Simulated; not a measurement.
# Molecular dynamics of ClH5Sn

Input:

```yaml
crystal:
  periodic: [false, false, false]
  atoms:
    - { symbol: Sn, position_ang: [-0.241753, 0.0, -0.207794] }
    - { symbol: Cl, position_ang: [0.002636, 0.0, 2.707591] }
    - { symbol: H, position_ang: [1.462089, 0.0, 0.003119] }
    - { symbol: H, position_ang: [-0.785822, 1.45809, -0.944126] }
    - { symbol: H, position_ang: [-0.785823, -1.458089, -0.944126] }
    - { symbol: H, position_ang: [-1.86665, 0.0, 0.947151] }
    - { symbol: H, position_ang: [-1.340474, 0.0, 1.755986] }
basis:
  gaussian: { orbitals: def2-mTZVP }
hamiltonian:
  xc: pbe
  dispersion: d4
md:
  timestep: 0.5
  n_steps: 200
  ensemble: nve
  temperature: 100.0
  initial_velocities: maxwell_boltzmann
  seed: 11455
```

Launched with:

```bash
$ dft run input.yaml --threads 1 --pin off --max-ram 2048MiB --backend cpu --events-out ev --progress --plain --runs-dir out
```

It starts at the highest image of a converged band. Of that band: A vibrational analysis at the climbing image gives 2 clearly imaginary modes (958i, 132i cm⁻¹): a point of higher order. A lower path may pass nearby, or the ends, which weren't checked, may share the extra mode.

Output, in part (step lines, the closing report, with atoms numbered from 0):

```
md step     0: t =     0.00 fs  T =   100.0 K  F+E_penalty+E_count = -18428.13897807 eV  E_kin = 0.064630 eV  conserved = -18428.07434807 eV  (25 SCF iters)
md step     1: t =     0.50 fs  T =    98.9 K  F+E_penalty+E_count = -18428.13826793 eV  E_kin = 0.063924 eV  conserved = -18428.07434349 eV  (29 SCF iters)
md step     2: t =     1.00 fs  T =    95.7 K  F+E_penalty+E_count = -18428.13620350 eV  E_kin = 0.061874 eV  conserved = -18428.07432989 eV  (28 SCF iters)
md step     3: t =     1.50 fs  T =    90.8 K  F+E_penalty+E_count = -18428.13300091 eV  E_kin = 0.058692 eV  conserved = -18428.07430884 eV  (28 SCF iters)
md step     4: t =     2.00 fs  T =    84.7 K  F+E_penalty+E_count = -18428.12899409 eV  E_kin = 0.054711 eV  conserved = -18428.07428288 eV  (28 SCF iters)
md step     5: t =     2.50 fs  T =    77.9 K  F+E_penalty+E_count = -18428.12459447 eV  E_kin = 0.050339 eV  conserved = -18428.07425523 eV  (29 SCF iters)
md step     6: t =     3.00 fs  T =    71.2 K  F+E_penalty+E_count = -18428.12024003 eV  E_kin = 0.046011 eV  conserved = -18428.07422934 eV  (28 SCF iters)
md step     7: t =     3.50 fs  T =    65.2 K  F+E_penalty+E_count = -18428.11634032 eV  E_kin = 0.042132 eV  conserved = -18428.07420853 eV  (28 SCF iters)
[... lines left out ...]
Total energy: -18429.42143633 eV, -677.2687458745 hartree
Atom 0 at    -0.178821     0.000954    -0.028384 Å, force     0.313119     0.502719    -4.313454 eV/Å
Atom 1 at     0.114285     0.001602     2.106565 Å, force     0.132620     0.027508     4.446114 eV/Å
Atom 2 at     1.540557    -0.050662    -0.396996 Å, force    -0.504268    -0.005939    -0.387947 eV/Å
Atom 3 at    -0.993009     1.417194    -0.642659 Å, force     0.190056    -0.089029     0.246532 eV/Å
Atom 4 at    -1.093272    -1.309532    -0.591297 Å, force    -0.132255    -0.435227     0.008714 eV/Å
Atom 5 at    -7.384032    -0.044902     1.065413 Å, force    -0.066120     0.013743    -0.033602 eV/Å
Atom 6 at    -6.724787    -0.180740     1.392083 Å, force     0.066847    -0.013776     0.033642 eV/Å
Dipole moment:    -0.093553    -0.018219    -0.297891 e Å
```

The steps, from the saved trajectory:

```tsv
time (fs)	T (K)	potential energy less start (eV)	conserved less start (meV/atom)
0	100	0.000	0.00
3	71	0.019	0.02
6	56	0.028	0.02
9	59	0.027	0.00
12	27	0.047	0.02
15	31	0.045	0.02
18	56	0.028	0.00
21	47	0.034	0.02
24	80	0.013	0.02
27	136	-0.024	0.01
30	192	-0.059	0.03
33	353	-0.163	0.02
36	598	-0.321	0.01
39	854	-0.487	0.02
42	1147	-0.677	0.00
45	1395	-0.837	-0.01
48	1573	-0.952	0.01
51	1766	-1.077	0.00
54	1932	-1.184	0.00
57	2062	-1.268	0.02
60	2217	-1.368	0.00
63	2344	-1.450	0.01
66	2459	-1.525	0.02
69	2599	-1.615	-0.01
72	2659	-1.654	-0.01
75	2623	-1.631	0.00
78	2522	-1.565	-0.03
81	2270	-1.402	-0.02
84	1918	-1.175	0.00
87	1613	-0.978	0.01
90	1423	-0.855	0.03
93	1445	-0.869	0.04
96	1689	-1.027	0.00
99	1989	-1.221	-0.01
```

The run went to its last step. The conserved energy stayed within 0.038 meV per atom of its start (net change -0.0066 meV per atom), so the integration is sound. The kinetic energy rose, since the run started high on the potential surface and went downhill. It ends in pieces (ClH3Sn + H2), so much of that is their flight and rotation, not heat. A run of 0.1 ps of so small a system gives no equilibrium averages. The orbitals stay closed-shell, which can raise the energy where a bond breaks towards radicals; this wasn't checked here.

Between its relaxed ends the band would form Sn1–H6, Cl2–H7 and break Sn1–Cl2, H6–H7. These pairs go: Sn1–H6 1.99 → 7.29 Å, Cl2–H7 1.65 → 6.88 Å, Sn1–Cl2 2.93 → 2.16 Å, H6–H7 0.96 → 0.75 Å. In the last frame they stand as before the step (other bonds may differ from the relaxed reactants and products). It ends as ClH3Sn + H2. Pairs count as bonded within 1.25 times the sum of covalent radii (0.12 Å more for H–H).

Last frame:

```xyz
7
Properties=species:S:1:pos:R:3
Sn -0.179 0.001 -0.028
Cl 0.114 0.002 2.107
H 1.541 -0.051 -0.397
H -0.993 1.417 -0.643
H -1.093 -1.310 -0.591
H -7.384 -0.045 1.065
H -6.725 -0.181 1.392
```

Time of the run: 5.2 min on 1 thread of AMD EPYC 7R43 64-Core Processor (Zen 3), with other jobs on the host, peak memory 0.14 GiB.
